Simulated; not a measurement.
Reactions of C₂H₆FIn, SMILES `C[CH2][InH][F]`.

Gas-phase electronic energies from the program, PBE0-D4/def2-TZVP geometries. CBS: MP2 limit from def2 TZ/QZ plus the TZ coupled-cluster correction, frozen cores. This one scheme is used for every species. def2 core potentials past Kr. For In outer-core shells are correlated without core-valence functions, which leaves a few kJ/mol of doubt a bond. Each species was taken in one conformer, which may not be the lowest.

Problem. Order these by ΔE at CCSD(T)/CBS, lowest first. (An estimate is asked.)
A. `C[CH2][InH][F]` + `C=C(F)Cl` → `C[CH2][InH2]` + `F/C=C(\F)Cl`
B. `C[CH2][InH][F]` + NH₃ → `C[CH2][InH][NH2]` + H–F
C. `C[CH2][InH][F]` + `CCC` → `C[CH2][InH][CH](C)C` + H–F
D. `C[CH2][InH][F]` + HCl → `[F][InH][Cl]` + `CC`
E. `C[CH2][InH][F]` → `C[CH](F)[InH2]`
F. `C[CH2][InH][F]` + `N[Si](N)(N)F` → `C[CH2][In]([F])[F]` + `N[SiH](N)N`
G. `C[CH2][InH][F]` + `C=CCC=O` → `C=[CH][InH][F]` + `CCCC=O`
H. `C[CH2][InH][F]` + `CCSS` → `CCSSCC` + `[F][InH2]`

Solution. D (-134.1 kJ/mol), G (-8.9 kJ/mol), H (+13.4 kJ/mol), B (+60.7 kJ/mol), F (+97.0 kJ/mol), C (+122.0 kJ/mol), E (+186.0 kJ/mol), A (+203.7 kJ/mol).

Largest T1 diagnostic: 0.016, for `[F][InH2]`.

Wall-clock times of runs on species here: PBE0-D4/def2-TZVP vibrational analysis (19 runs), 1.2 s to 4.8 min each. They ran on 2 to 4 threads of various AMD EPYC, Arm Neoverse and Intel Xeon processors (where recorded), plus one NVIDIA H100 GPU for one of the runs. Some shared hosts and GPUs; development build.
